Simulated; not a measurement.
All-electron atom: Ts in [Rn] 5f14 6d10 7s2 7p5 (a chosen configuration; the ground configuration is not known).

All-electron calculation, Dirac Kohn-Sham, PBE, spin-unpolarised, spherical densities, finite nucleus; open shells fill j = l - 1/2 first; Fermi nuclear charge, rms radius 6.13 fm (estimated from 0.836 A^(1/3) + 0.57 fm). Program: a radial shooting solver on a logarithmic mesh with Libxc functionals.

Energy parts (eV):
total: -1456536.65
kinetic: 2198593.48
electron-nucleus: -4143540.43
Hartree: 509393.10
exchange-correlation: -20982.79

Orbitals (lengths in bohr, moments of r in powers of bohr; <r^-3> diverges for s and p1/2):
orbital	occ.	eigenvalue (eV)	<r^-3>	small-component weight
1s1/2	2	-216200.0	-	2.31e-01
2s1/2	2	-44939.77	-	5.77e-02
2p1/2	2	-44031.83	-	5.89e-02
2p3/2	4	-30005.45	88080	4.27e-02
3s1/2	2	-12176.64	-	2.03e-02
3p1/2	2	-11683.10	-	2.06e-02
3p3/2	4	-8264.831	24490	1.57e-02
3d3/2	4	-7443.852	4451	1.56e-02
3d5/2	6	-6896.107	2836	1.47e-02
4s1/2	2	-3565.548	-	8.03e-03
4p1/2	2	-3312.175	-	8.00e-03
4p3/2	4	-2323.648	7337	6.14e-03
4d3/2	4	-1920.007	1316	5.90e-03
4d5/2	6	-1768.962	805.4	5.54e-03
4f5/2	6	-1241.278	222.3	5.17e-03
4f7/2	8	-1196.194	199.3	5.02e-03
5s1/2	2	-974.0002	-	3.12e-03
5p1/2	2	-856.2495	-	3.03e-03
5p3/2	4	-563.9859	2166	2.26e-03
5d3/2	4	-390.0266	356.8	2.01e-03
5d5/2	6	-350.1249	213.7	1.87e-03
5f5/2	6	-141.8564	46.51	1.45e-03
5f7/2	8	-132.7117	41.04	1.39e-03
6s1/2	2	-202.3460	-	1.01e-03
6p1/2	2	-156.6741	-	9.13e-04
6p3/2	4	-88.3631	477.4	6.06e-04
6d3/2	4	-33.5003	57.58	4.11e-04
6d5/2	6	-27.2744	32.63	3.62e-04
7s1/2	2	-23.4993	-	2.03e-04
7p1/2	2	-12.1340	-	1.44e-04
7p3/2	3	-4.5514	42.13	6.47e-05

The highest occupied level is 7p3/2 at -4.551 eV. The density falls to 0.001 e/bohr^3 at r = 4.88 bohr. The electron density at the nucleus is 5.551e+07 e/bohr^3. Summed over all electrons, <r^2> = 97.81 bohr^2, which gives a Langevin (diamagnetic) susceptibility term of -77.5 x 10^-6 cm^3/mol.

The run behind this took 0.25 s (wall time) on one thread (processor not recorded).
